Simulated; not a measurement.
Reaction (ligand exchange at the Si–C bond): `CC([SiH3])[SiH2]F` + `OC(O)F` → `OC(F)O[SiH2]F` + `CC[SiH3]`

Program: an electronic-structure code. Geometries: PBE0-D4/def2-TZVP. ΔE: electronic, gas phase. CCSD(T)/CBS adds triple-zeta CCSD(T) − MP2 to the extrapolated MP2 energy (def2 sets, frozen cores). Functionals use def2-TZVPP. One conformer a species, not always the lowest.

| species | ωB97M-V energy (Eh) |
| --- | --- |
| `CC([SiH3])[SiH2]F` | -760.48939 |
| `OC(O)F` | -290.25367 |
| `OC(F)O[SiH2]F` | -680.31418 |
| `CC[SiH3]` | -370.46784 |

Problem. Work out ΔE.

Solution. ΔE = (-680.31418) + (-370.46784) − (-760.48939) − (-290.25367) = -0.03896 Eh = -1.06 eV. CCSD(T)/CBS gives -1.06 eV.

Largest T1 diagnostic among the species: 0.012.

In def2-TZVPP, CCSD(T) changes the Hartree–Fock value by +0.24 eV (the triples alone add +0.03 eV) and MP2 changes it by +0.24 eV. The D4 term adds +0.06 eV with B3LYP and +0.04 eV with PBE0; it sums over pairs of atoms, weighted by their polarisabilities, and B3LYP, whose exchange is more repulsive, gets the larger term.

B3LYP here is the variant with VWN-RPA as its local correlation; programs differ in this.

Wall-clock times of runs on species here (7 to 14 atoms): PBE0-D4/def2-TZVPP single point (4 runs), 2.1 to 4.7 s each; CCSD(T)/def2-TZVPP single point (4 runs), 44 s to 17 min each. They ran on 2 to 4 threads of Arm Neoverse V1 or Intel Xeon Platinum 8488C (where recorded). Some hosts were shared, and the program was a development build.
